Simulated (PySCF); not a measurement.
The aim was a calculation of CH$_{3}$O$_{2}$, charge +1, singlet, geometry from GFN2-xTB with CCSD/STO-3G in PySCF.

Here is a job for PySCF.
```python
from pyscf import gto, scf, cc

mol = gto.Mole()
mol.atom = '''
O 
C  1 1.541684
O  2 1.145723 1 117.375937
H  1 0.987140 2 113.958560 3 -8.260302
H  2 1.089633 3 136.674302 1 176.486386
H  1 0.982313 4 114.339225 2 141.288207
'''
mol.basis = 'sto-3g'
mol.charge = 1
mol.spin = 0
mol.verbose = 4
mol.build()

mf = scf.RHF(mol)
mf.kernel()

mycc = cc.CCSD(mf)
mycc.max_cycle = 3
mycc.kernel()
print('E(CCSD) = %.10f' % mycc.e_tot)
```

What the program printed (banner, timings and long lists left out):

```
init E= -187.367669265783
  HOMO = -0.368007993038784  LUMO = 0.137586026582367  gap/eV = 13.75791
cycle= 1 E= -186.40902105217  delta_E= 0.959  |g|= 0.678  |ddm|= 2.98
  HOMO = -0.575161108139965  LUMO = -0.0107692931894585  gap/eV = 15.35788
cycle= 2 E= -186.480871200961  delta_E= -0.0719  |g|= 0.592  |ddm|= 1.35
  HOMO = -0.681498274952412  LUMO = -0.0183754772973465  gap/eV = 18.04449
cycle= 3 E= -186.565288379406  delta_E= -0.0844  |g|= 0.0532  |ddm|= 0.608
  HOMO = -0.695208863899836  LUMO = -0.0013553289566397  gap/eV = 18.88072
cycle= 4 E= -186.567344333423  delta_E= -0.00206  |g|= 0.0267  |ddm|= 0.106
  HOMO = -0.701038285356609  LUMO = -0.000787494578792902  gap/eV = 19.05479
cycle= 5 E= -186.567998695918  delta_E= -0.000654  |g|= 0.01  |ddm|= 0.0753
  HOMO = -0.704061439216035  LUMO = -0.00160280632396625  gap/eV = 19.11487
cycle= 6 E= -186.568106932279  delta_E= -0.000108  |g|= 0.00142  |ddm|= 0.0406
  HOMO = -0.704487823625546  LUMO = -0.000688086008182265  gap/eV = 19.15137
cycle= 7 E= -186.568108017459  delta_E= -1.09e-06  |g|= 0.000229  |ddm|= 0.00354
  HOMO = -0.704480465381869  LUMO = -0.000718362387606364  gap/eV = 19.15034
cycle= 8 E= -186.568108065456  delta_E= -4.8e-08  |g|= 7.42e-05  |ddm|= 0.000633
  HOMO = -0.704481732629921  LUMO = -0.000726262080414042  gap/eV = 19.15016
cycle= 9 E= -186.568108073952  delta_E= -8.5e-09  |g|= 2.94e-05  |ddm|= 0.000294
  HOMO = -0.704482169428878  LUMO = -0.00072460352873327  gap/eV = 19.15022
cycle= 10 E= -186.568108075581  delta_E= -1.63e-09  |g|= 7.41e-06  |ddm|= 0.00016
  HOMO = -0.704480924042098  LUMO = -0.000723612517739447  gap/eV = 19.15021
cycle= 11 E= -186.56810807567  delta_E= -8.83e-11  |g|= 7.78e-07  |ddm|= 4.35e-05
  HOMO = -0.704480893924635  LUMO = -0.000723639738563708  gap/eV = 19.15021
Extra cycle  E= -186.56810807567  delta_E= -2.27e-13  |g|= 3.22e-07  |ddm|= 1.51e-06
converged SCF energy = -186.56810807567

******** <class 'pyscf.cc.ccsd.CCSD'> ********
CC2 = 0
CCSD nocc = 12, nmo = 18
max_cycle = 3
direct = 0
conv_tol = 1e-07
conv_tol_normt = 1e-05
diis_space = 6
diis_start_cycle = 0
diis_start_energy_diff = 1e+09
Init t2, MP2 energy = -186.741319265616  E_corr(MP2) -0.17321118994602
Init E_corr(CCSD) = -0.173211189946073
cycle = 1  E_corr(CCSD) = -0.184517365406529  dE = -0.0113061755  norm(t1,t2) = 0.0649002
cycle = 2  E_corr(CCSD) = -0.194575877721914  dE = -0.0100585123  norm(t1,t2) = 0.0226163
cycle = 3  E_corr(CCSD) = -0.196295815794222  dE = -0.00171993807  norm(t1,t2) = 0.0108939
CCSD not converged
E(CCSD) = -186.764403891464  E_corr = -0.1962958157942216
E(CCSD) = -186.7644038915
```

Q: Diagnose this run.

A: mycc.max_cycle is too small. The run doesn't converge: `CCSD not converged`. Mend: leave the default.
```diff
 mycc = cc.CCSD(mf)
-mycc.max_cycle = 3
 mycc.kernel()
```
The mended run converges to -186.76670 Eh.
